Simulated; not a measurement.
# One arrangement of a pair

The pair of K⁺ (SMILES [K+], atom 1) and C2H4O (SMILES CC=O, atoms 2–8), both closed shells, in one local arrangement (a lower one may exist), relaxed at PBE0-D4/def2-TZVP:

```
8
angstrom
K 0.3448 0.5602 -3.7213
C -0.2964 -0.5445 0.8991
C 0.2642 0.5059 0.0255
O 0.2629 0.4703 -1.1888
H -1.0617 -0.0977 1.5434
H 0.4881 -0.8995 1.5764
H -0.7136 -1.3730 0.3301
H 0.7116 1.3783 0.5357
```

Computed with an electronic-structure code (basis: def2-TZVPPD, with def2-QZVPPD for the basis limit); correlated methods freeze the cores. The outer core shell of Li, Na, Mg and K is correlated. The def2 sets are not built for correlating such inner shells, so the correlated values are less sure here. B3LYP uses VWN-RPA correlation. Extrapolation: Hartree–Fock as exp(−7.88 √X), correlation as X^−2.97. Interaction energies count from these two fragments, frozen as in the pair, with the counterpoise correction; negative means bound.

(1) What is the interaction energy by CCSD(T) at an estimated basis limit (MP2 extrapolated from triple and quadruple zeta, plus CCSD(T) − MP2 in triple zeta)? (Judge from chemistry; the value comes from the calculation.)

(2) Which atoms make the shortest contact between the fragments?

The T1 diagnostic stays at or below 0.015.

Results:

(1) By the calculation: -94.5 kJ/mol. Hartree–Fock alone gives -98.7 kJ/mol at the basis limit. It counts from the two fragments frozen as in the pair.

The same quantity by other methods in triple zeta, and each one's difference from that estimate:
```tsv
method	E_int (kJ/mol)	difference
PBE-D4	-94.0	0.5
revPBE-D4	-88.7	5.8
BLYP-D4	-94.3	0.2
r2SCAN-D4	-95.1	-0.5
B97M-V	-94.8	-0.3
PBE0-D4	-96.8	-2.3
B3LYP-D4	-98.0	-3.5
HSE06-D4	-96.8	-2.2
wB97X-V	-96.7	-2.2
wB97M-V	-96.4	-1.9
B2PLYP	-93.2	1.3
HF	-97.8	-3.2
MP2	-89.3	5.2
CCSD	-90.7	3.8
CCSD(T)	-89.4	5.2
```
Differences are method less estimate.

(2) K1 and O4, 2.54 Å apart.

Basis-set superposition shift (counterpoise-corrected less uncorrected): CCSD(T) 4.9; MP2 4.5; HF 0.4; PBE0-D4 0.9; wB97M-V 0.7 kJ/mol.

For scale, one of the runs: CCSD(T)/def2-TZVPPD, 218 basis functions, launched by `dft run in.yaml --threads 4 --pin off --events-out ev --progress --plain --max-ram 9574MiB`. The run took 21 s on 4 CPU threads of an AMD EPYC 9R45 (shared host), with 3.5 GiB of host memory at its peak.
